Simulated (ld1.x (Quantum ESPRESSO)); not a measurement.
## Logarithmic derivatives: V (Z = 23), TM

ld1.x (Quantum ESPRESSO) 7.5 input, shortened:

```
&input
   title='V', zed=23., rel=1, dft='PBE', iswitch=3,
   config='[Ar] 3d3 4s2 4p0'
 /
 &inputp
   pseudotype=2, tm=.true., lloc=-1, rcloc=1.30,
   nlcc=.true., rcore=1.20
 /
3
3S  1  0   2.00   0.00  1.15  1.15  0.0
3P  2  1   6.00   0.00  1.70  1.70  0.0
3D  3  2   3.00   0.00  1.65  1.65  0.0
 &test
   configts(1)='3s2 3p6 3d3 4s2 4p0'
 /
```

Occupied shells without a wave of their own: 4s. They enter only through the test configuration that unscreens the potential, and ld1.x also counts them in the model core charge.

The phase is arctan(r·u′/u) with u = r·R(r), unwrapped; energies in Ry, scanned from -7 to 5 Ry. A pole is an energy at which the radial function vanishes at the test radius. The pseudo phase is shifted by a multiple of π to meet the all-electron one at the reference energy, and phase errors are pseudo minus all-electron; the curves can meet again beyond the range given. Levels narrower than the energy grid can be missing from the lists of poles.

Task: For each channel, where are the poles, and over which energies does the pseudopotential scatter like the atom?

Result:

| channel | radius (bohr) | reference energy (Ry) | poles, all-electron | poles, pseudo | unbroken range about the reference energy with phases within 0.05 rad | phase error 1 Ry above the reference energy (rad) |
| --- | --- | --- | --- | --- | --- | --- |
| s | 1.86 | -5.16 | -4.84 | -4.84 | the whole range | -0.000 |
| p | 1.86 | -3.24 | -2.76 | -2.77, 3.72 | below -0.5 | -0.007 |
| d | 1.86 | -0.38 | 0.51 | 0.52 | below 3.0 | +0.004 |

ld1.x takes every shell without a wave as core, so the model core holds the 4s electrons as well and exchange and correlation see them twice. This cancels in the reference configuration, but the file is broken for other ones, and its errors say nothing about a proper core correction.

Phases in the d channel:

```tsv
E (Ry)	all-electron	pseudo
-7.00	1.366	1.366
-6.74	1.362	1.362
-6.48	1.357	1.358
-6.22	1.353	1.353
-5.96	1.348	1.348
-5.70	1.342	1.343
-5.44	1.337	1.337
-5.18	1.330	1.331
-4.92	1.323	1.324
-4.66	1.316	1.316
-4.40	1.308	1.308
-4.14	1.298	1.299
-3.88	1.288	1.288
-3.62	1.276	1.277
-3.36	1.262	1.263
-3.10	1.247	1.248
-2.84	1.228	1.229
-2.58	1.205	1.206
-2.32	1.177	1.178
-2.06	1.139	1.141
-1.80	1.089	1.091
-1.54	1.016	1.018
-1.28	0.898	0.901
-1.02	0.682	0.686
-0.76	0.231	0.234
-0.50	-0.525	-0.525
-0.24	-1.081	-1.081
0.02	-1.348	-1.347
0.28	-1.490	-1.488
0.54	-1.580	-1.576
0.80	-1.643	-1.638
1.06	-1.693	-1.687
1.32	-1.736	-1.728
1.58	-1.775	-1.764
1.84	-1.813	-1.800
2.10	-1.853	-1.835
2.36	-1.896	-1.873
2.62	-1.944	-1.913
2.88	-2.000	-1.959
3.14	-2.068	-2.013
3.40	-2.156	-2.078
3.66	-2.271	-2.159
3.92	-2.427	-2.263
4.18	-2.643	-2.401
4.44	-2.930	-2.584
4.70	-3.266	-2.824
4.96	-3.588	-3.115
```

Run time: the run behind this took 1.5 s of wall time on one thread (processor not recorded).
